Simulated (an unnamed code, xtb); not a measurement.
# Relative energy of two structures of GeHInSi2

Structure X: a singlet given by its coordinates. Structure Y: a singlet given by its coordinates. Both are isolated molecules in the gas phase, relaxed with B3LYP-D3(BJ)/def2-SVP.

X (Å):

```xyz
5

Ge   -0.4866   -2.1542    0.2308
In   -2.1686    0.3867    0.3811
Si    1.8482   -2.3441    0.2536
Si    0.7724   -0.1013    0.3930
H     2.3127   -0.6476    0.3781
```

Close contacts (Å): Ge1–In2 3.05, Ge1–Si3 2.34, Ge1–Si4 2.41, In2–Si4 2.98, Si3–Si4 2.49, Si3–H5 1.76, Si4–H5 1.63.

Y (Å):

```
atom    x (Å)    y (Å)    z (Å)
  Ge  -0.0209  -1.5035  -1.7638
  In  -3.0028  -1.5597  -1.2647
  Si  -1.0391  -0.6447   0.6041
  Si   1.0959  -0.6829   0.0553
   H   2.4498  -0.3503   0.6018
```

Close contacts (Å): Ge1–In2 3.02, Ge1–Si3 2.72, Ge1–Si4 2.29, In2–Si3 2.86, Si3–Si4 2.20, Si4–H5 1.50.

**Question.** Estimate which is lower in electronic energy at CCSD(T)/def2-SVP + ΔMP2/def2-TZVPP, and by roughly how much.

**Answer.** The CCSD(T)/def2-SVP + ΔMP2/def2-TZVPP calculation puts structure Y lower, by 4.5 kcal/mol.

How the difference moves with the method:

```tsv
level	geometry	E(Y) − E(X) (kcal/mol)	departure from the last row (kcal/mol)	job, with rough time for the two
B3LYP-D3(BJ)/def2-SVP	B3LYP-D3(BJ)/def2-SVP	−6.2	−1.7	optimisation, 91 s
HF/def2-SVP	B3LYP-D3(BJ)/def2-SVP	−11.6	−7.1	part of the CCSD(T) run
MP2/def2-SVP	B3LYP-D3(BJ)/def2-SVP	−5.1	−0.5	part of the CCSD(T) run
CCSD(T)/def2-SVP	B3LYP-D3(BJ)/def2-SVP	−5.9	−1.4	single point
CCSD(T)/def2-SVP + ΔMP2/def2-TZVPP	B3LYP-D3(BJ)/def2-SVP	−4.5		single point, 52 s
```

None of the levels shown reverses the order. The largest departure from CCSD(T)/def2-SVP + ΔMP2/def2-TZVPP is that of HF/def2-SVP, 7.1 kcal/mol. Levels run at GFN2-xTB geometries aren't shown. The last row adds to CCSD(T) the change of the MP2 difference between the two basis sets, here +1.4 kcal/mol.

With harmonic frequencies from B3LYP-D3(BJ)/def2-SVP (ideal gas, rigid rotor, one conformer each, 298.15 K, 1 atm): on the last row, ΔE + ΔZPE = −3.9 kcal/mol. A mode under 50 cm⁻¹ makes harmonic enthalpies and free energies unreliable, so none is given.

The correlated steps freeze 23 core orbitals; the filled d shell of Ge and In is correlated, in a basis made for valence electrons. Atoms past krypton carry core potentials in the def2 sets and no spin–orbit term is included. Run with the unnamed code; the last row on 1 thread of Intel(R) Xeon(R) 6975P-C (Granite Rapids) on a shared host.

Cost: 14 timed runs behind this (inputs of 5 atoms), on one thread of Intel Xeon 6975P-C (Granite Rapids). The machines were shared, and the unnamed code was a development build.
